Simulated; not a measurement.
Reaction (substitution at a C–Ga bond): `C[CH2][GaH][Cl]` + `C#CO` → `C#COCC` + `[Cl][GaH2]`

Gas-phase electronic energies from the program, PBE0-D4/def2-TZVP geometries. CCSD(T)/CBS adds triple-zeta CCSD(T) − MP2 to the extrapolated MP2 energy (def2 sets, frozen cores). This one scheme is used for every species. DFT in def2-TZVPP. B3LYP here is the variant with VWN-RPA as its local correlation; programs differ in this. For Ga outer-core shells are correlated without core-valence functions, which leaves a few kJ/mol of doubt a bond. Scalar relativity is left out up to krypton. One conformer a species, not always the lowest.

(1) Is it downhill or uphill in electronic energy at CCSD(T)/CBS, and by how much? (Estimate.)

(2) What do these levels give: B3LYP-D4, ωB97X-V, ωB97M-V, B3LYP, HF/def2-TZVPP, MP2/def2-TZVPP, SCS-MP2/def2-TZVPP, CCSD/def2-TZVPP, CCSD(T)/def2-TZVPP, MP2/def2-QZVPP, SCS-MP2/def2-QZVPP, CCSD/CBS(def2)? (Best estimate.)

Largest T1 diagnostic among the species: 0.013.

Answers

(1) Computed: Uphill: ΔE = +0.60 eV.

(2) The program gave: B3LYP-D4 0.49, ωB97X-V 0.47, ωB97M-V 0.51, B3LYP 0.48, HF/def2-TZVPP 0.37, MP2/def2-TZVPP 0.60, SCS-MP2/def2-TZVPP 0.54, CCSD/def2-TZVPP 0.54, CCSD(T)/def2-TZVPP 0.54, MP2/def2-QZVPP 0.63, SCS-MP2/def2-QZVPP 0.56, CCSD/CBS(def2) 0.60 eV.

In def2-TZVPP, CCSD(T) changes the Hartree–Fock value by +0.17 eV (the triples alone add +0.00 eV) and MP2 changes it by +0.23 eV.

Wall times of runs on species here (4 to 11 atoms): PBE0-D4/def2-TZVPP single point (4 runs), 0.45 to 2.6 s each; wB97X-V/def2-TZVPP single point (4 runs), 1.1 to 7 s each; PBE0-D4/def2-TZVP vibrational analysis (3 runs), 6 s to 1.8 min each; CCSD(T)/def2-QZVPP single point (2 runs), 14 to 33 s each. They ran on 4 threads of Arm Neoverse V2 or Intel Xeon 6975P-C (where recorded). Some hosts were shared with other jobs. The program was a development build.
